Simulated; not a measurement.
`Cl[SiH2]I` + `OC/C=C/Br` → `OC[SiH2]Cl` + `Br/C=C/I`  (formal exchange of groups at the Si–I bond)

Calculated with an electronic-structure code (gas phase, PBE0-D4/def2-TZVP geometries, no zero-point term in ΔE). CBS: MP2 limit from def2 TZ/QZ plus the TZ coupled-cluster correction, frozen cores. Double bonds are as drawn, so ΔE can hold a change between cis and trans. def2 core potentials past Kr. For Br, I outer-core shells are correlated without core-valence functions, which leaves a few kJ/mol of doubt a bond. Scalar relativity is left out up to krypton. One conformer a species, not always the lowest.

`Cl[SiH2]I`:

```xyz
5

Cl   -0.697    1.845   -0.349
Si   -0.040   -0.082   -0.166
I     0.935   -0.456    2.025
H     0.999   -0.320   -1.187
H    -1.197   -0.987   -0.323
```

`OC/C=C/Br`:

Cartesian coordinates in Å:
```
O -0.595 1.833 0.647
C 0.292 1.024 -0.097
C 0.280 -0.395 0.370
C -0.030 -1.399 -0.433
Br -0.067 -3.197 0.112
H -1.474 1.448 0.582
H 1.283 1.460 0.057
H 0.076 1.069 -1.173
H 0.518 -0.573 1.415
H -0.282 -1.271 -1.479
```

`OC[SiH2]Cl`:

```xyz
9

O     0.993    1.438    0.018
C     0.917    0.026   -0.047
Si   -0.826   -0.605    0.279
Cl   -2.054    0.399   -1.046
H     0.339    1.804   -0.587
H     1.587   -0.364    0.727
H     1.287   -0.363   -1.007
H    -0.951   -2.060    0.017
H    -1.293   -0.275    1.646
```

`Br/C=C/I`:

```xyz
6

Br   -0.412    0.278    2.269
C    -0.355    0.415    0.396
C     0.355   -0.421   -0.337
I     0.417   -0.271   -2.403
H    -0.950    1.227    0.001
H     0.945   -1.228    0.074
```

```json
{"species": "`Cl[SiH2]I`", "CCSD(T)/CBS(def2) energy (Eh)": "-1047.58245"}
{"species": "`OC/C=C/Br`", "CCSD(T)/CBS(def2) energy (Eh)": "-2765.62458"}
{"species": "`OC[SiH2]Cl`", "CCSD(T)/CBS(def2) energy (Eh)": "-865.12709"}
{"species": "`Br/C=C/I`", "CCSD(T)/CBS(def2) energy (Eh)": "-2948.03464"}
```

**Question.** Work out ΔE.

**Answer.** ΔE = (-865.12709) + (-2948.03464) − (-1047.58245) − (-2765.62458) = 0.04530 Eh = +118.9 kJ/mol.

Largest T1 diagnostic among the species: 0.010.

From PBE to PBE0 (25 % exact exchange), in def2-TZVPP and without D4, ΔE moves by +8.5 kJ/mol. At CCSD(T), def2-SVP lies +6.6 kJ/mol from the extrapolated value and def2-TZVPP −4.0 kJ/mol. Leaving LDA and LC-ωPBE aside and taking each functional with its dispersion term where it has one, the values, not all of them listed here, spread over 20.5 kJ/mol, from BLYP-D4 to r2SCAN0-D4. LDA lies +3.3 kJ/mol from PBE without D4.

Wall times of runs on species here (5 to 10 atoms): BLYP-D4/def2-TZVPP single point (4 runs), 1 to 2.8 s each; LC-wPBE/def2-TZVPP single point (3 runs), 1.8 to 3.4 s each; CCSD(T)/def2-SVP single point (4 runs), 0.85 to 10 s each; r2SCAN0-D4/def2-TZVPP single point (4 runs), 2.4 to 7 s each; CCSD(T)/def2-TZVPP single point (4 runs), 8.5 s to 6.1 min each; PBE0-D4/def2-TZVP vibrational analysis (4 runs), 22 s to 2.5 min each. They ran on 2 to 4 threads of various Arm Neoverse and Intel Xeon processors (where recorded). Some hosts were shared, and the program was a development build.
